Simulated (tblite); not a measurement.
Species: C5H15P2 (charge +1).
Geometry (GFN2-xTB, Å), atoms numbered from 1 in this order:
```xyz
22
C5H15P2 angstrom
C     -1.778    1.707   -0.734
C     -1.670    0.586    0.296
P     -0.120   -0.364    0.147
C     -0.213   -1.802    1.234
C      0.107   -0.940   -1.550
C      1.302    0.654    0.641
P      2.887   -0.371    0.421
H     -1.819    1.311   -1.746
H     -0.940    2.396   -0.661
H     -2.689    2.274   -0.561
H     -1.709    0.988    1.313
H     -2.498   -0.120    0.184
H      0.752   -2.310    1.246
H     -0.467   -1.489    2.246
H     -0.977   -2.487    0.867
H      0.954   -1.626   -1.583
H     -0.792   -1.461   -1.878
H      0.299   -0.098   -2.214
H      1.179    0.896    1.701
H      1.326    1.583    0.069
H      3.700    0.586    1.019
H      3.156    0.105   -0.861
```

Computed with GFN2-xTB (tblite): harmonic, unscaled wavenumbers at the GFN2-xTB geometry, gas phase. Against measured fundamentals such values can be off by several per cent, at times by over 20. Modes of hydrogen on phosphorus can be 10 to 20 % off. One conformer, not necessarily the lowest.

Harmonic wavenumbers (cm⁻¹): 52.6, 64.1, 116.0, 143.0, 153.0, 161.9, 184.1, 201.8, 217.5, 225.1, 254.3, 264.7, 330.9, 612.1, 648.7, 691.6, 729.9, 738.1, 779.6, 782.4, 814.7, 840.0, 867.2, 888.5, 902.2, 919.4, 989.5, 1007.9, 1023.9, 1063.0, 1111.6, 1125.3, 1197.7, 1242.3, 1312.2, 1315.1, 1367.3, 1388.8, 1391.8, 1399.1, 1400.6, 1406.9, 1421.2, 1480.1, 1488.7, 2301.5, 2366.2, 2934.1, 2938.6, 2947.1, 2954.5, 2990.3, 2993.4, 2998.8, 3002.9, 3005.7, 3007.2, 3041.2, 3046.9, 3059.3.

A = 2489, B = 1049, C = 959.4 MHz; mass 137.065 u (most abundant isotopes); point group C1, symmetry number 1.

Question: What is the zero-point energy?

Answer: Half the sum of the wavenumbers: 40152 cm⁻¹ = 480.32 kJ/mol.

Question: What is S at 350 K and 1 bar for an ideal gas of classical rigid rotors and harmonic oscillators?

Answer: Translation 173.55, rotation 124.34, vibration 180.38: S = 478.3 J/(mol K).

Question: And Cp and H(350 K) − H(0)?

Answer: Cp = 209.94 J/(mol K), of which vibrations give 176.68 (their classical limit is 60 R = 498.9); H(350 K) − H(0) = 44.39 kJ/mol without the zero-point energy, 32.75 from vibrations.

Question: Which modes carry the vibrational entropy at 350 K?

Answer: 52.6 cm⁻¹: 21.06; 64.1 cm⁻¹: 19.43; 116.0 cm⁻¹: 14.55; 143.0 cm⁻¹: 12.85; 153.0 cm⁻¹: 12.31; 161.9 cm⁻¹: 11.85 J/(mol K); the other 54 give 88.33 together.

Question: Blend soft modes into free rotors: weight 1/[1 + (100 cm⁻¹/ν̃)⁴] for the oscillator and the rest for a rotor with moment μB/(μ + B), μ = h/(8π²ν), B = 10⁻⁴⁴ kg m². What vibrational entropy results?

Answer: 169.09 J/(mol K) in place of 180.38, which changes −T·S at 350 K by +3.95 kJ/mol.

Question: What must be added to the electronic energy to get the Gibbs energy at 350 K and 1 bar?

Answer: ZPE + [H(350 K) − H(0)] − T·S = 480.32 + 44.39 − 167.40 = 357.31 kJ/mol.

Question: How do the functions run with temperature in this model?

Answer: 
```csv
T (K),S (J/(mol K)),Cp (J/(mol K)),H − H(0) (kJ/mol),G − H(0) (kJ/mol),ln q(vib)
150,344.7,120.3,11.59,-40.11,3.72
250,415.9,163.3,25.72,-78.26,7.17
298.15,446.6,185.8,34.12,-99.03,8.76
400,507.8,232.0,55.44,-147.67,12.04
600,616.3,303.8,109.45,-260.32,18.20
900,754.1,375.2,212.13,-466.54,26.74
```

q(vib) and H(0) count from the zero-point level.

Hindered rotation and anharmonicity are outside this model. Other conformers, if any are populated, would add a mixing term that is left out. The structure is chiral; the term R ln 2 for an equal mix with its mirror image is left out.

The GFN2-xTB harmonic vibrations run behind this (22 atoms in its input) took 0.75 s (wall time) on one thread of Arm Neoverse V2. The host was shared, so the time is rough.
